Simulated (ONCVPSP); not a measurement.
**Plane-wave convergence, ONCV potential for U**

```json
{
 "Element": "U (Z = 92)",
 "Generator": "ONCVPSP 4.0.1",
 "Type": "optimised norm-conserving Vanderbilt (ONCV)",
 "Functional": "PW91",
 "Relativity": "scalar-relativistic",
 "Frozen core": "[Xe] 4f14 5d10",
 "Valence charge": "14",
 "Reference configuration": "5f3 6s2 6p6 6d1.5 7s1.5",
 "Partial waves": "6s+7s: rc 2.80 bohr, ncon 5, nbas 9, qcut 4 1/bohr, 2 projectors; 6p: rc 2.65 bohr, ncon 5, nbas 8, qcut 6 1/bohr, 2 projectors, debl 0.9 Ha; 6d: rc 2.70 bohr, ncon 3, nbas 7, qcut 3.7 1/bohr, 2 projectors, debl 3.7 Ha; 5f: rc 2.00 bohr, ncon 3, nbas 8, qcut 9.6 1/bohr, local",
 "Local potential": "the f channel",
 "Core correction": "Teter function, fcfact 3, rcfact 1.4"
}
```

Problem. For each optimised wave give the share of its norm inside rc, the residual kinetic energy above qcut (Ha) and the cutoffs (Ha) for errors of 10, 1, 0.1 and 0.01 mHa per electron.

Solution.

```
         wave  norm inside rc  residual KE  10 mHa  1 mHa  0.1 mHa  0.01 mHa
           6s           0.989      7.1e-05     2.5    5.8      7.7      26.2
           7s           0.160      1.2e-04     2.1    6.0      8.6      29.8
           6p           0.905      8.8e-07     8.3   11.8     14.2      16.2
p projector 2           0.084      4.5e-07     3.7   10.4     13.4      15.7
           6d           0.393      5.1e-06     3.3    4.6      5.6       7.0
d projector 2           0.192      3.7e-03     6.8    9.2     29.4      47.4
           5f           0.804      1.1e-07    27.0   32.2     36.5      39.9
```

The occupied waves need 32 Ha and 36 Ha for 1 and 0.1 mHa. Note: ghosts flagged at negative energy: s at -54.8 eV; GHOST(+) flagged for d at 127.1 eV, p at 208.7 eV. A true bound ghost makes a file unfit for plane-wave use.

The ONCVPSP run behind this needed 5.2 s of wall time on one thread (processor not recorded).
